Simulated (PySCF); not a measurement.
Ga(H)2(Me)(PH3) (CH8GaP), SMILES P.[CH3][GaH2] (of its parts, which are bonded in the computed structure), neutral, multiplicity 1. Atoms are numbered in the order given.

```xyz
11

Ga    -0.4820     0.6363     0.0000
H     -1.3005     0.5463     1.3628
H     -1.3005     0.5463    -1.3628
C      1.3142     1.5116     0.0000
H      1.1692     2.6124     0.0000
H      1.9060     1.2566    -0.9019
H      1.9060     1.2566     0.9019
P      0.2281    -1.8305     0.0000
H      1.0173    -2.3539     1.0739
H      1.0173    -2.3539    -1.0739
H     -0.7788    -2.8468     0.0000
```
Charge 0, spin multiplicity 1.

Geometry optimised at PBE-D3(BJ)/def2-SVP. The structure was generated by enumeration; whether it is a known compound was not checked.

Level of theory: PBE-D3(BJ)/def2-SVP run with PySCF.

Frequencies are harmonic and unscaled.

```
mode  ν (cm⁻¹)  IR (km/mol)  moving atoms (share of kinetic energy)
----  --------  -----------  --------------------------------------
1           79          0.6         C 40 %, H 36 %, Ga 12 %, P 11 %
2           90          0.0                                  H 94 %
3          105          0.0                                  H 99 %
4          180          5.5                         P 60 %, Ga 32 %
5          198          0.0                                  H 96 %
6          302          7.3                          H 82 %, P 14 %
7          385         21.8                                  H 95 %
8          504          1.6                                  H 92 %
9          536         31.0                 C 64 %, H 19 %, Ga 18 %
10         571        107.8                                  H 94 %
11         700        189.0                          H 87 %, C 10 %
12         726         92.8                                  H 93 %
13         746         51.0                          H 80 %, C 18 %
14         959         73.1                                  H 92 %
15        1075          5.8                                  H 98 %
16        1077          8.9                                  H 98 %
17        1165          2.4                          H 81 %, C 19 %
18        1386          0.8                                  H 95 %
19        1387          1.3                                  H 95 %
20        1850        246.4                                  H 98 %
21        1856        125.4                                  H 99 %
22        2366         42.9                                  H 98 %
23        2393         22.2                                  H 97 %
24        2399         21.0                                  H 97 %
25        2970         11.1                                  H 97 %
26        3064          7.3                           H 91 %, C 9 %
27        3079         10.6                           H 91 %, C 9 %
```
